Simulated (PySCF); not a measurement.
Intended: CH$_{3}$Si, doublet, at a GFN2-xTB geometry, CASSCF(3,4)/6-31G (PySCF).

Input for PySCF:
```python
from pyscf import gto, scf, mcscf
import numpy

mol = gto.M(
    atom='''
C    -1.048672    0.370083    0.256987
Si    0.553793   -0.274571   -0.140762
H    -1.913730   -0.277641    0.258895
H    -1.289245    1.381614   -0.048146
H     1.741904    0.519514    0.217997
''',
    basis='6-31g',
    charge=0,
    spin=1,
    verbose=4,
)

mf = scf.ROHF(mol)
mf.kernel()
mc = mcscf.CASSCF(mf, 4, 4)
mc.fix_spin_(ss=0.75)
mc.kernel()
occ = numpy.linalg.eigvalsh(mc.fcisolver.make_rdm1(mc.ci, mc.ncas, mc.nelecas))[::-1]
ss = mc.fcisolver.spin_square(mc.ci, mc.ncas, mc.nelecas)[0]
print('natural occupations', occ.round(4), ' <S^2>', round(ss, 4))
```

Output, abridged:

```
diis_start_cycle = 1
diis_space = 8
diis_damp = 0
SCF conv_tol = 1e-09
SCF conv_tol_grad = None
SCF max_cycles = 50
direct_scf = True
direct_scf_tol = 1e-13
num. doubly occ = 11  num. singly occ = 1
Set gradient conv threshold to 3.16228e-05
init E= -328.314325543488
  HOMO = -0.127725035125873  LUMO = -0.00463228134813254  gap/eV = 3.34952
cycle= 1 E= -328.340832297611  delta_E= -0.0265  |g|= 0.18  |ddm|= 1.39
  HOMO = -0.167788843041341  LUMO = 0.0500600949480059  gap/eV = 5.92797
cycle= 2 E= -328.359813580562  delta_E= -0.019  |g|= 0.0905  |ddm|= 0.332
  HOMO = -0.15146695813913  LUMO = 0.0571925220936478  gap/eV = 5.67791
cycle= 3 E= -328.363378402691  delta_E= -0.00356  |g|= 0.045  |ddm|= 0.114
  HOMO = -0.147753236521441  LUMO = 0.0652222340434949  gap/eV = 5.79536
cycle= 4 E= -328.364966133456  delta_E= -0.00159  |g|= 0.0111  |ddm|= 0.0703
  HOMO = -0.150369953468268  LUMO = 0.0633520088147768  gap/eV = 5.81567
cycle= 5 E= -328.365442799576  delta_E= -0.000477  |g|= 0.0062  |ddm|= 0.0444
  HOMO = -0.149894081242478  LUMO = 0.0635950202167723  gap/eV = 5.80933
cycle= 6 E= -328.365691879949  delta_E= -0.000249  |g|= 0.00199  |ddm|= 0.0476
  HOMO = -0.150570307678479  LUMO = 0.0634141149982332  gap/eV = 5.82281
cycle= 7 E= -328.365708739214  delta_E= -1.69e-05  |g|= 0.000699  |ddm|= 0.0125
  HOMO = -0.15060659412086  LUMO = 0.0634928157983599  gap/eV = 5.82594
cycle= 8 E= -328.365709876938  delta_E= -1.14e-06  |g|= 0.000359  |ddm|= 0.00231
  HOMO = -0.150731839691234  LUMO = 0.0634853043898664  gap/eV = 5.82915
cycle= 9 E= -328.365710324335  delta_E= -4.47e-07  |g|= 0.000132  |ddm|= 0.0021
  HOMO = -0.150778333713988  LUMO = 0.0634823667305389  gap/eV = 5.83033
cycle= 10 E= -328.365710369262  delta_E= -4.49e-08  |g|= 2.9e-05  |ddm|= 0.000761
  HOMO = -0.150785397626509  LUMO = 0.0634842555019519  gap/eV = 5.83057
cycle= 11 E= -328.365710372153  delta_E= -2.89e-09  |g|= 8.06e-06  |ddm|= 0.000215
  HOMO = -0.150786026979698  LUMO = 0.0634831161231975  gap/eV = 5.83056
cycle= 12 E= -328.365710372245  delta_E= -9.24e-11  |g|= 2.47e-06  |ddm|= 2.41e-05
  HOMO = -0.150786387276623  LUMO = 0.0634830300729723  gap/eV = 5.83057
Extra cycle  E= -328.365710372256  delta_E= -1.06e-11  |g|= 1.25e-06  |ddm|= 7e-06
converged SCF energy = -328.365710372256
Traceback (most recent call last):
  File "input.py", line 22, in <module>
  File "site-packages/pyscf/mcscf/mc1step.py", line 870, in kernel
  File "site-packages/pyscf/mcscf/casci.py", line 875, in check_sanity
  File "site-packages/pyscf/mcscf/casci.py", line 825, in ncore
AssertionError
```

### Question
Why isn't this the intended calculation, and what should change?

### Answer
The active electrons leave an odd number for the core. The run stops with an error: `AssertionError`. Mend: 3 active electrons.
```diff
 mf.kernel()
-mc = mcscf.CASSCF(mf, 4, 4)
+mc = mcscf.CASSCF(mf, 4, 3)
 mc.fix_spin_(ss=0.75)
```
The mended run converges to -328.40668 Eh.
